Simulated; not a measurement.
Breaking the Ga1–F4 bond in FGaH2 (SMILES [F][GaH2]) (multiplicity 1 held, fragments rigid). Energies count from the point at 1.770 Å.
Geometry at that point (charge 0, multiplicity 1):
```json
[
 {"atom": "Ga", "x (Å)": "-0.1531", "y (Å)": "-0.2983", "z (Å)": "0.0991"},
 {"atom": "H", "x (Å)": "0.6238", "y (Å)": "-1.0578", "z (Å)": "1.2132"},
 {"atom": "H", "x (Å)": "-1.4763", "y (Å)": "-0.6025", "z (Å)": "-0.6615"},
 {"atom": "F", "x (Å)": "0.6222", "y (Å)": "1.2119", "z (Å)": "-0.4027"}
]
```

Restricted levels (R-, RO-) in cc, def2 and unpolarised 6-31G sets keep to the state of the molecule at rest. U- levels take the lowest unrestricted solution at each point, which mixes spins at long bonds. Active spaces are followed from a long bond inwards. Levels need not reach the same state.

Cores are frozen in the correlated methods. Filled d and f shells under p-block atoms count as core.

Run with an electronic-structure code (Gaussian basis) for Hartree–Fock, density functionals and correlated methods. Values without a source in brackets are computed.

```
level                                  energy at R = 5.665 Å (eV)
-------------------------------------  --------------------------
R-HF/cc-pVDZ                                                8.441
U-HF/cc-pVDZ                                                4.032
R-SCS-MP2/cc-pVDZ                                           7.096
U-SCS-MP2/cc-pVDZ                                           5.631
R-CCSDT/cc-pVDZ                                             5.520
CASSCF(6,4)/cc-pVDZ                                    (withheld)
SC-NEVPT2 on CASSCF(6,4)/cc-pVDZ                            5.567
FIC-NEVPT4(SD) on CASSCF(6,4)/cc-pVDZ                       5.546
FIC-MRCISD+Q on CASSCF(6,4)/cc-pVDZ                         5.448
```

Question: Fill in the missing entries.

Answer: 
- CASSCF(6,4)/cc-pVDZ, energy at R = 5.665 Å (eV): 4.656

Doubts at one or more of the structures used: a restricted determinant that unrestricted orbitals would lower (R-HF/cc-pVDZ, R-SCS-MP2/cc-pVDZ, R-CCSDT/cc-pVDZ); a spin-contaminated determinant (U-HF/cc-pVDZ, U-SCS-MP2/cc-pVDZ); other coupled-cluster roots lie near (R-CCSDT/cc-pVDZ); T1 above 0.05 (R-CCSDT/cc-pVDZ); active orbitals that take no part (CASSCF(6,4)/cc-pVDZ, SC-NEVPT2 on CASSCF(6,4)/cc-pVDZ, FIC-NEVPT4(SD) on CASSCF(6,4)/cc-pVDZ, FIC-MRCISD+Q on CASSCF(6,4)/cc-pVDZ).

The program is an electronic-structure code.
